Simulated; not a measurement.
Cm3+, configuration [Rn] 5f5 6f2 (not the ground configuration). All-electron calculation, scalar-relativistic Kohn-Sham, r2SCAN, spin-unpolarised, spherical densities, finite nucleus; meta-GGA in the generalised Kohn-Sham scheme; Fermi nuclear charge, rms radius 5.8153 fm. Program: a radial shooting solver on a logarithmic mesh with Libxc functionals.

Normalised radial functions P(r) = r R(r), r in bohr:

r	6p	5f
0.001169	0.0036	0.0000
0.00161	0.0060	0.0000
0.002217	0.0099	0.0000
0.003053	0.0162	0.0000
0.004205	0.0264	0.0000
0.005837	0.0425	0.0000
0.008039	0.0660	0.0001
0.01107	0.0983	0.0003
0.01524	0.1375	0.0008
0.02116	0.1749	0.0026
0.02914	0.1860	0.0075
0.04014	0.1385	0.0206
0.05527	0.0086	0.0525
0.07612	-0.1683	0.1208
0.1057	-0.2557	0.2464
0.1455	-0.0908	0.4106
0.2004	0.2434	0.5321
0.276	0.3341	0.4588
0.3831	-0.0893	0.0705
0.5276	-0.5154	-0.5020
0.7265	-0.2522	-0.9443
1	0.5195	-1.0095
1.378	0.9617	-0.7569
1.913	0.7394	-0.4027
2.634	0.3010	-0.1481
3.627	0.0623	-0.0336
4.995	0.0055	-0.0039
6.934	0.0001	-0.0002
9.55	0.0000	0.0000
13.15	0.0000	0.0000

6p: eigenvalue -64.036 eV, 4 radial nodes at r = 0.0562, 0.159, 0.364, 0.812 bohr, <r> = 1.56 bohr, 90 % of the charge inside 2.22 bohr. 5f: eigenvalue -48.040 eV, 1 radial node at r = 0.400 bohr, <r> = 1.11 bohr, 90 % of the charge inside 1.72 bohr.

The run behind this took 0.16 s (wall time) on one thread (processor not recorded).
